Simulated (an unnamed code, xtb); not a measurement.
Species: C4H5FO, net charge 0, singlet state. SMILES: CC1=C(F)CO1

Atoms: C1, C2, C3, F4, C5, O6, H7, H8, H9, H10, H11. Bonds: C1-C2, C1-H7, C1-H8, C1-H9, C2-C3, C2-O6, C3-F4, C3-C5, C5-O6, C5-H10, C5-H11.

Optimised bond lengths (Å) and angles (degrees) at several levels: GFN-FF with xtb; GFN2-xTB with xtb; B3LYP-D3(BJ)/def2-TZVP with the unnamed code. The GFN2-xTB structure is a saddle point (one imaginary frequency, 87i cm⁻¹), with the methyl group turned so that C1-H9 eclipses C2-O6; in the GFN-FF and B3LYP-D3(BJ) structures C1-H7 lies in the ring plane and eclipses the C2=C3 bond.

```tsv
coordinate	GFN-FF	GFN2-xTB	B3LYP-D3(BJ)/def2-TZVP
C1-C2	1.476	1.477	…
C1-H7	1.090	1.089	…
C1-H8	1.090	1.089	…
C2-C3	1.357	1.336	…
C2-O6	1.419	1.400	…
C3-F4	1.359	1.339	…
C3-C5	1.496	1.497	…
C5-O6	1.448	1.442	…
C2-C1-H7	110.7	110.5	…
C2-C1-H8	110.5	110.5	…
```

Fill in the missing entries.


- C1-C2, B3LYP-D3(BJ)/def2-TZVP: 1.471
- C1-H7, B3LYP-D3(BJ)/def2-TZVP: 1.090
- C1-H8, B3LYP-D3(BJ)/def2-TZVP: 1.093
- C2-C3, B3LYP-D3(BJ)/def2-TZVP: 1.330
- C2-O6, B3LYP-D3(BJ)/def2-TZVP: 1.415
- C3-F4, B3LYP-D3(BJ)/def2-TZVP: 1.333
- C3-C5, B3LYP-D3(BJ)/def2-TZVP: 1.498
- C5-O6, B3LYP-D3(BJ)/def2-TZVP: 1.475
- C2-C1-H7, B3LYP-D3(BJ)/def2-TZVP: 110.0
- C2-C1-H8, B3LYP-D3(BJ)/def2-TZVP: 110.7
